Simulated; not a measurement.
Start from `CC[SiH](F)[AlH2]` and change one element to get `B[SiH](F)CC`.

PBE0-D4/def2-TZVP geometries, multiplicity 1. Each molecule was computed in one conformer, which needn't be the lowest.

```tsv
property	`CC[SiH](F)[AlH2]`
size of the dipole moment (ωB97M-V/def2-TZVPP) / D	1.52
HOMO energy (PBE/def2-TZVPP) / eV	-6.15
LUMO energy (B3LYP/def2-TZVPP) / eV	-2.33
HOMO energy (ωB97M-V/def2-TZVPP) / eV	-9.28
LUMO energy (ωB97M-V/def2-TZVPP) / eV	-0.52
HOMO–LUMO gap (ωB97M-V/def2-TZVPP) / eV	8.76
```

Problem. What does the change do to each property? (Best estimate.)

Solution. Computed: 
```tsv
property	`B[SiH](F)CC`	shift
size of the dipole moment (ωB97M-V/def2-TZVPP) / D	1.66	0.14
HOMO energy (PBE/def2-TZVPP) / eV	-6.75	-0.60
LUMO energy (B3LYP/def2-TZVPP) / eV	-2.73	-0.40
HOMO energy (ωB97M-V/def2-TZVPP) / eV	-10.20	-0.92
LUMO energy (ωB97M-V/def2-TZVPP) / eV	-0.58	-0.06
HOMO–LUMO gap (ωB97M-V/def2-TZVPP) / eV	9.62	0.86
```

With PBE0 the HOMO falls by 0.75 eV and the LUMO falls by 0.39 eV, so the gap widens by about 0.36 eV. PBE moves the HOMO by -0.60 eV and ωB97M-V by -0.92 eV. Dipoles are sizes alone; their direction can turn.

B3LYP here is the variant with VWN-RPA as its local correlation; programs differ in this.

Wall-clock times of runs on species here (13 atoms): PBE0-D4/def2-TZVPP single point (2 runs), 2.7 to 3.1 s each; wB97M-V/def2-TZVPP single point (2 runs), 11 to 12 s each; PBE0-D4/def2-TZVP relaxation (2 runs), 27 to 45 s each. They ran on 4 threads of Arm Neoverse V2. The hosts were shared, and the program was a development build.
